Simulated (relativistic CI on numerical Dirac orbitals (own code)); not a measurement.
# Sensitivity of the levels of Fm¹¹⁺ to α and to the nuclear radius

Method of calculation: Dirac-Coulomb-Breit CI, KLI orbitals optimised for each configuration, derivatives by finite differences, unscaled Slater integrals, QED left out (own radial code, finite nucleus).

CI space (outside the closed core [Xe] 4f14 5d10 6s2): 5f7 6p2. The list is cut by size and lacks configurations that can hold low levels.

With x = (α/α₀)² − 1 an excitation energy changes as ω = ω₀ + qx; K = 2q/ω₀ is the relative enhancement. Terms are leading LS components, so labels can repeat. The field-shift factor is F = δν/δ⟨r²⟩ for the transition from the lowest level.

Lowest level 5f7 6p2 10P°_7/2.

| Level | ω₀ (cm⁻¹) | q (cm⁻¹) | F (GHz/fm²) |
| --- | --- | --- | --- |
| 5f7 6p2 4H°_7/2 | 26286.4 | -18500 | 0.0407 |
| 5f7 6p2 6D°_5/2 | 35956.3 | -5666 | 3.45 |
| 5f7 6p2 6I°_7/2 | 38102.6 | -2254 | 4.47 |
| 5f7 6p2 6I°_9/2 | 39304.2 | -8424 | 3.42 |
| 5f7 6p2 6P°_3/2 | 42021.9 | -323.6 | 6.12 |
| 5f7 6p2 6I°_17/2 | 43923.8 | -4903 | 5.63 |
| 5f7 6p2 6I°_11/2 | 45232.2 | -2021 | 5.91 |
| 5f7 6p2 6I°_13/2 | 47468.0 | -470.3 | 6.56 |
| 5f7 6p2 6D°_9/2 | 47924.4 | 1618 | 5.77 |
| 5f7 6p2 6I°_15/2 | 48692.2 | 2830 | 7.14 |
| 5f7 6p2 4D°_7/2 | 51777.5 | -2070 | 6.31 |
| 5f7 6p2 4G°_5/2 | 54568.4 | -2609 | 5.64 |
| 5f7 6p2 6I°_7/2 | 56950.7 | 6785 | 8.07 |
| 5f7 6p2 6G°_11/2 | 57389.3 | -1092 | 5.52 |
| 5f7 6p2 6D°_5/2 | 58648.3 | 7553 | 8.71 |
| 5f7 6p2 6D°_1/2 | 58861.6 | 12490 | 9.79 |
| 5f7 6p2 4F°_9/2 | 59259.6 | -2653 | 6.87 |
| 5f7 6p2 6P°_3/2 | 60060.9 | 11490 | 9.36 |
| 5f7 6p2 6G°_3/2 | 60543.7 | 787.1 | 7.07 |
| 5f7 6p2 4N°_17/2 | 61456.9 | -1207 | 8.92 |
| 5f7 6p2 4H°_13/2 | 63676.1 | -5184 | 6.1 |
| 5f7 6p2 4G°_11/2 | 64102.1 | -3668 | 7.84 |
| 5f7 6p2 6G°_13/2 | 64792.9 | 2856 | 8.33 |

At this charge energies of transitions that change n are usually good to better than 1 %, and those within a shell (Δn = 0) to a few per cent. Terms inside the open d or f shell come out 10 to 20 % too wide with unscaled integrals. Levels and lines within the n = 5 or 6 shells can be off by up to 10 % or somewhat more, and those that change n by about 2 %, since core polarisation is missing.

Q: Which transition from the lowest level has the largest |K|?

A: 5f7 6p2 4H°_7/2 at 26286.4 cm⁻¹, K = -1.41.
